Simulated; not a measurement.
A set of 12 reactions (hydrolysis), with CCSD(T)/CBS values in kJ/mol:

| reaction | ΔE |
| --- | --- |
| `C[Si](F)(Cl)N=C=O` + H₂O → `C[Si](O)(F)Cl` + `N=C=O` | -11.0 |
| `NCN[SiH3]` + H₂O → `OCN[SiH3]` + NH₃ | 3.1 |
| `BNC(C)=O` + H₂O → `CC(=O)O` + `BN` | -25.8 |
| `CCO[SiH2]C` + H₂O → `C[SiH2]O` + `CCO` | 6.6 |
| `FC1([SiH3])COC1` + H₂O → `OC1(F)COC1` + SiH₄ | 33.0 |
| `NC=C=O` + H₂O → `O=C=CO` + NH₃ | 34.4 |
| `CB/C=C/Br` + H₂O → `CBO` + `C=CBr` | -111.4 |
| `C[CH](F)[InH2]` + H₂O → `[OH][InH2]` + `CCF` | -86.6 |
| `[CH3][In]([SH])[Cl]` + H₂O → `[CH3][In]([OH])[Cl]` + H₂S | 68.0 |
| `C[N](C)[Al]([OH])[OH]` + H₂O → `[OH][Al]([OH])[OH]` + `CNC` | -51.3 |
| `C[S][Al]([Cl])[Cl]` + H₂O → `[OH][Al]([Cl])[Cl]` + CH₃SH | -23.0 |
| `CC1COC1` + H₂O → `OC1COC1` + CH₄ | 38.1 |

Computed with an electronic-structure code on PBE0-D4/def2-TZVP structures; ΔE is electronic, products minus reactants. CBS: MP2 limit from def2 TZ/QZ plus the TZ coupled-cluster correction, frozen cores. This one scheme is used for every species. DFT in def2-TZVPP. B3LYP here is the variant with VWN-RPA as its local correlation; programs differ in this. Elements past krypton have def2 core potentials. For Br, In outer-core shells are correlated without core-valence functions, which leaves a few kJ/mol of doubt a bond. Scalar relativity is left out up to krypton. One conformer a species, not always the lowest.

(1) Give the mean, mean absolute and largest difference (level minus CCSD(T)/CBS, kJ/mol) for: PBE-D4, r2SCAN-D4, PBE0-D4, B3LYP-D4, ωB97M-V, B2PLYP, PBE, PBE0, SCS-MP2/def2-TZVPP, CCSD(T)/def2-TZVPP, HF/def2-QZVPP, HF/CBS(def2), MP2/CBS(def2), CCSD/CBS(def2). (An estimate is asked.)

The largest T1 diagnostic in the set is 0.018, for `N=C=O` (customary mark 0.02).

CCSD(T)/CBS is a level of theory with its own doubt, and the functionals carry their triple-zeta basis error, so these figures describe this set and don't rank the functionals.

Answers

(1) The program gave:
```
             level   mean  mean absolute  largest
            PBE-D4   -2.4            4.7    -10.9
         r2SCAN-D4   -5.8            5.8    -12.1
           PBE0-D4   -1.2            4.1     -8.5
          B3LYP-D4   -4.5            4.5    -11.2
           ωB97M-V   -5.0            5.2     -9.6
            B2PLYP   -7.6            7.6    -11.0
               PBE   -6.2            6.3    -14.7
              PBE0   -4.6            5.6    -12.9
SCS-MP2/def2-TZVPP   -3.9            3.9     -9.2
CCSD(T)/def2-TZVPP   -3.3            3.4     -8.9
     HF/def2-QZVPP  -12.4           12.5    -28.5
      HF/CBS(def2)  -12.4           12.4    -28.3
     MP2/CBS(def2)    3.2            3.5      7.3
    CCSD/CBS(def2)   -1.1            1.2     -3.8
```

Wall-clock times of runs on species here (3 to 15 atoms): PBE-D4/def2-TZVPP single point (36 runs), 0.2 to 11 s each on 2 to 4 threads, plus one NVIDIA H100 GPU for 3 of the runs; r2SCAN-D4/def2-TZVPP single point (36 runs), 0.45 to 17 s each on 2 to 4 threads, plus one NVIDIA H100 GPU for 3 of the runs; MP2/def2-QZVPP single point (26 runs), 4.8 to 41 s each on 2 to 4 threads, plus one NVIDIA H100 GPU for 3 of the runs; PBE0-D4/def2-TZVP vibrational analysis (28 runs), 0.8 s to 4.3 min each on 2 to 4 threads, plus one NVIDIA H100 GPU for one of the runs. They ran on various AMD EPYC, Arm Neoverse and Intel Xeon processors (where recorded). Some hosts and some GPUs were shared, and the program was a development build.
